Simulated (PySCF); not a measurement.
Computed shifts of a molecule C2H6F2OSi, PBE/pcSseg-1 in PySCF, GIAO, gas phase, atoms alike by connectivity averaged where their shifts nearly agree, in ppm (number of nuclei): ²⁹Si: -7.7 (1). ¹³C: 82.7 (2). ¹⁹F: -335.4 (2). ¹H: 5.47 (1), 4.66 (4), 0.77 (1). References: ¹⁷O against H2O (σ = 334.3 ppm); ²⁹Si against TMS (σ = 335.4 ppm); ¹³C against TMS (σ = 182.0 ppm); ¹⁹F against CFCl3 (σ = 133.6 ppm); ¹H against TMS (σ = 31.49 ppm), references at their B3LYP-D3(BJ)/def2-TZVP geometries, non-relativistic. Geometry: ωB97X-D3(BJ)/def2-SVP. Other conformers were not sampled.

Task: Identify the compound among the candidates.
(A) OC[SiH2]C(F)F
(B) OC[C@@H](F)[SiH2]F
(C) O[SiH](CF)CF
(D) CC(F)(F)[SiH2]O

Result: C, O[SiH](CF)CF
